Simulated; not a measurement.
Reaction (stannylene formation by 1,1-elimination): `C[CH2][Sn]([F])([F])[F]` → `[F][Sn][F]` + `CCF`

Calculated with an electronic-structure code (gas phase, PBE0-D4/def2-TZVP geometries, no zero-point term in ΔE). CBS: MP2 limit from def2 TZ/QZ plus the TZ coupled-cluster correction, frozen cores. DFT in def2-TZVPP. B3LYP here is the variant with VWN-RPA as its local correlation; programs differ in this. HSE06 is defined as in plane-wave codes. Elements past krypton have def2 core potentials. For Sn outer-core shells are correlated without core-valence functions, which leaves a few kJ/mol of doubt a bond. One conformer a species, not always the lowest.

```csv
level,ΔE (kcal/mol),difference from CCSD(T)/CBS
r2SCAN-D4,16.8,-2.2
PBE0-D4,15.6,-3.4
B3LYP-D4,10.5,-8.5
r2SCANh-D4,17.0,-2.0
HSE06-D4,15.5,-3.5
ωB97X-V,17.0,-2.0
ωB97M-V,15.0,-4.0
r2SCANh,16.4,-2.6
HSE06,13.6,-5.4
HF/def2-SVP,7.7,-11.3
MP2/def2-SVP,20.9,1.9
CCSD/def2-SVP,14.6,-4.4
SCS-MP2/def2-TZVPP,16.4,-2.6
CCSD(T)/def2-TZVPP,18.1,-0.9
HF/CBS(def2),12.7,-6.3
MP2/CBS(def2),20.0,1.0
CCSD(T)/CBS,19.0,0
```

Largest T1 diagnostic among the species: 0.017.

In def2-TZVPP, CCSD(T) changes the Hartree–Fock value by +6.1 kcal/mol (the triples alone add +1.3 kcal/mol) and MP2 changes it by +7.2 kcal/mol. From BLYP to BHLYP (50 % exact exchange), in def2-TZVPP and without D4, ΔE moves by +7.5 kcal/mol. At CCSD(T), def2-SVP lies −3.8 kcal/mol from the extrapolated value and def2-TZVPP −0.9 kcal/mol.

CCSD(T)/CBS has its own doubt, a few kJ/mol and more with outer-core shells, so smaller differences from it don't rank the levels.

Wall times of runs on species here (3 to 11 atoms): CCSD(T)/def2-SVP single point (3 runs), 0.5 to 21 s each; r2SCANh-D4/def2-TZVPP single point (3 runs), 1.4 to 6.5 s each; B97M-V/def2-TZVPP single point (3 runs), 2.1 to 13 s each; PBE0-D4/def2-TZVP vibrational analysis (3 runs), 8 s to 4.1 min each. They ran on 2 to 4 threads of Arm Neoverse V1 (where recorded). Some hosts were shared, so the times are rough. The program was a development build.
